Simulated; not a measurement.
Reactions of AlH₆NSeSi, SMILES `N[SiH2][AlH][SeH]`.

Gas-phase electronic energies from the program, PBE0-D4/def2-TZVP geometries. CCSD(T)/CBS adds triple-zeta CCSD(T) − MP2 to the extrapolated MP2 energy (def2 sets, frozen cores). This one scheme is used for every species. Functionals use def2-TZVPP. For Se outer-core shells are correlated without core-valence functions, which leaves a few kJ/mol of doubt a bond. Scalar relativity is left out up to krypton. One conformer a species, not always the lowest.

```tsv
reaction	MP2/CBS(def2) (eV)	r2SCAN-D4 (eV)	PBE-D4 (eV)	CCSD(T)/CBS(def2) (eV)
`N[SiH2][AlH][SeH]` + `[AlH3]` → `[AlH2][AlH][SeH]` + `N[SiH3]`	-0.12	-0.10	-0.10	-0.14
`N[SiH2][AlH][SeH]` + `CBO` → `CB(O)[SeH]` + `N[SiH2][AlH2]`	0.73	0.73	0.71	0.72
`N[SiH2][AlH][SeH]` + PH₃ → `N[SiH2]P` + `[AlH2][SeH]`	-0.31	-0.22	-0.14	-0.24
`N[SiH2][AlH][SeH]` + `FC1C[SiH2]1` → `FC1([SeH])C[SiH2]1` + `N[SiH2][AlH2]`	1.68	1.74	1.67	1.69
```

Largest T1 diagnostic: 0.013, for PH₃.

Wall times of runs on species here: PBE0-D4/def2-TZVP vibrational analysis (11 runs), 6 s to 3.4 min each. They ran on 2 to 4 threads of various AMD EPYC and Arm Neoverse processors (where recorded). Some shared hosts; development build.
